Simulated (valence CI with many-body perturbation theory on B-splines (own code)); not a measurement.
# Rf³³⁺: E2, M1 decay

Method: relativistic CI+MBPT: three valence electrons over a frozen Dirac-Fock core [Xe] 4f14, radial functions for each j: 9 s, 9 p, 10 d, 8 f, 5 g, 3 h, 1 i, with the one-electron correlation potential Σ1, the two-electron term Σ2, the three-electron term Σ3, Breit, model QED; selected CI, second order for the rest (own B-spline code, finite nucleus).

The last digits are not significant, and no measured levels were compared; by estimate large intervals hold to a few tenths of a per cent, small ones and those within an open d or f shell to about a per cent. Only levels of the ground parity were solved; by the run's estimate the other parity begins above the list, which can be wrong where configurations are misplaced.

Lines 1 to 50 of 53 in falling wavelength, among levels below 84.322 eV, chosen from the decays that carry over 1 % of a level's rate. Wavelengths and rates use the calculated energies. Electric multipoles are in the length gauge, E1 and E2 with the static RPA response of the core. Weak lines are less certain than strong ones. Lines between different terms over intervals too small for the method are left out, as are lines whose strength nearly cancels. The highest levels of a list are the least certain.

Levels are named by their leading jj configuration (3d3/2^4 stands for four electrons in 3d with j = 3/2), which in mixed levels can hold well under half, so a name can repeat and another be missing. Letters in brackets count levels of one name in rising energy.

```csv
λ vac (nm),Upper,Lower,Type,A (s⁻¹),Branch %
409.5,(5d3/2^2 5d5/2) J=7/2,(5d3/2^2 5d5/2) J=5/2 [a],M1,1.60e+02,35.9
406.8,(5d3/2^2 5d5/2) J=9/2,(5d3/2^2 5d5/2) J=5/2 [a],E2,1.05e-04,80.6
190.0,(5d3/2^2 5d5/2) J=5/2 [b],(5d3/2^2 5d5/2) J=7/2,M1,1.54e+02,1.2
154.3,(5d3/2^2 5d5/2) J=5/2 [b],(5d3/2^2 5d5/2) J=3/2,M1,6.22e+02,4.9
129.8,(5d3/2^2 5d5/2) J=5/2 [b],(5d3/2^2 5d5/2) J=5/2 [a],M1,2.22e+02,1.8
67.94,(5d5/2^3) J=3/2,(5d3/2 5d5/2^2) J=3/2 [b],M1,8.14e+03,2.7
67.78,(5d3/2 5d5/2^2) J=3/2 [a],(5d3/2^2 5d5/2) J=5/2 [b],M1,6.79e+03,2.4
64.23,(5d3/2 5d5/2^2) J=5/2 [a],(5d3/2^2 5d5/2) J=5/2 [b],M1,3.50e+04,22.5
58.63,(5d5/2^3) J=5/2,(5d3/2 5d5/2^2) J=3/2 [b],M1,1.96e+04,5.6
56.28,(5d3/2 5d5/2^2) J=5/2 [b],(5d3/2^2 5d5/2) J=5/2 [b],M1,4.12e+04,45.3
56.06,(5d3/2 5d5/2^2) J=7/2 [b],(5d3/2^2 5d5/2) J=5/2 [b],M1,1.16e+04,15.9
55.75,(5d3/2 5d5/2^2) J=7/2 [a],(5d3/2^2 5d5/2) J=7/2,M1,4.64e+04,18.8
55.02,(5d5/2^3) J=9/2,(5d3/2 5d5/2^2) J=11/2,M1,1.02e+04,3.6
54.56,(5d3/2^2 5d5/2) J=5/2 [a],(5d3/2^3) J=3/2,M1,1.40e+05,100.0
52.28,(5d3/2 5d5/2^2) J=9/2,(5d3/2^2 5d5/2) J=9/2,M1,9.15e+04,63.1
52.23,(5d3/2 5d5/2^2) J=9/2,(5d3/2^2 5d5/2) J=7/2,M1,5.31e+04,36.6
51.93,(5d5/2^3) J=3/2,(5d3/2 5d5/2^2) J=5/2 [b],M1,1.11e+04,3.7
51.14,(5d3/2^2 5d5/2) J=3/2,(5d3/2^3) J=3/2,M1,1.09e+05,99.8
50.04,(5d3/2 5d5/2^2) J=3/2 [a],(5d3/2^2 5d5/2) J=1/2,M1,2.94e+04,10.5
49.16,(5d5/2^3) J=9/2,(5d3/2 5d5/2^2) J=9/2,M1,1.13e+05,39.4
49.07,(5d3/2 5d5/2^2) J=7/2 [a],(5d3/2^2 5d5/2) J=5/2 [a],M1,2.00e+05,81.0
48.42,(5d3/2 5d5/2^2) J=1/2,(5d3/2^2 5d5/2) J=1/2,M1,1.74e+05,93.1
48.14,(5d3/2^2 5d5/2) J=7/2,(5d3/2^3) J=3/2,E2,2.86e+02,64.1
48.07,(5d3/2^2 5d5/2) J=1/2,(5d3/2^3) J=3/2,M1,4.08e+04,97.9
48.07,(5d3/2^2 5d5/2) J=1/2,(5d3/2^3) J=3/2,E2,8.35e+02,2.0
48.00,(5d3/2 5d5/2^2) J=5/2 [a],(5d3/2^2 5d5/2) J=7/2,M1,5.26e+03,3.4
47.09,(5d3/2 5d5/2^2) J=3/2 [a],(5d3/2^2 5d5/2) J=3/2,M1,1.69e+05,60.6
46.96,(5d3/2 5d5/2^2) J=11/2,(5d3/2^2 5d5/2) J=9/2,M1,5.69e+04,99.4
46.62,(5d5/2^3) J=3/2,(5d3/2 5d5/2^2) J=5/2 [a],M1,9.41e+04,31.4
46.46,(5d5/2^3) J=5/2,(5d3/2 5d5/2^2) J=7/2 [b],M1,3.25e+04,9.3
46.41,(5d5/2^3) J=9/2,(5d3/2 5d5/2^2) J=7/2 [a],M1,1.60e+05,55.9
46.31,(5d5/2^3) J=5/2,(5d3/2 5d5/2^2) J=5/2 [b],M1,4.95e+04,14.1
46.30,(5d5/2^3) J=3/2,(5d3/2 5d5/2^2) J=1/2,M1,7.27e+04,24.2
45.65,(5d3/2 5d5/2^2) J=1/2,(5d3/2^2 5d5/2) J=3/2,M1,1.11e+04,6.0
45.35,(5d3/2 5d5/2^2) J=5/2 [a],(5d3/2^2 5d5/2) J=3/2,M1,9.88e+04,63.5
44.91,(5d5/2^3) J=3/2,(5d3/2 5d5/2^2) J=3/2 [a],M1,1.11e+05,37.1
44.84,(5d3/2 5d5/2^2) J=3/2 [b],(5d3/2^2 5d5/2) J=5/2 [b],M1,8.96e+04,65.5
44.52,(5d3/2 5d5/2^2) J=3/2 [a],(5d3/2^2 5d5/2) J=5/2 [a],M1,7.28e+04,26.1
43.42,(5d3/2 5d5/2^2) J=5/2 [b],(5d3/2^2 5d5/2) J=7/2,M1,4.41e+04,48.4
43.32,(5d3/2 5d5/2^2) J=7/2 [b],(5d3/2^2 5d5/2) J=9/2,M1,2.44e+04,33.4
43.29,(5d3/2 5d5/2^2) J=7/2 [b],(5d3/2^2 5d5/2) J=7/2,M1,3.11e+04,42.5
42.97,(5d3/2 5d5/2^2) J=5/2 [a],(5d3/2^2 5d5/2) J=5/2 [a],M1,1.55e+04,10.0
42.04,(5d5/2^3) J=5/2,(5d3/2 5d5/2^2) J=5/2 [a],M1,9.25e+04,26.4
40.64,(5d5/2^3) J=5/2,(5d3/2 5d5/2^2) J=3/2 [a],M1,9.97e+04,28.5
39.26,(5d3/2 5d5/2^2) J=5/2 [b],(5d3/2^2 5d5/2) J=5/2 [a],M1,4.38e+03,4.8
39.15,(5d3/2 5d5/2^2) J=7/2 [b],(5d3/2^2 5d5/2) J=5/2 [a],M1,4.34e+03,5.9
38.41,(5d3/2^2 5d5/2) J=5/2 [b],(5d3/2^3) J=3/2,M1,1.12e+04,88.4
38.41,(5d3/2^2 5d5/2) J=5/2 [b],(5d3/2^3) J=3/2,E2,4.70e+02,3.7
37.48,(5d5/2^3) J=5/2,(5d3/2 5d5/2^2) J=7/2 [a],M1,5.31e+04,15.2
36.32,(5d3/2 5d5/2^2) J=3/2 [b],(5d3/2^2 5d5/2) J=1/2,M1,2.17e+03,1.6
```

The calculation behind this took 58 s on one thread of Intel Xeon 6975P-C (Granite Rapids). The host was shared with other jobs, which can slow a run.
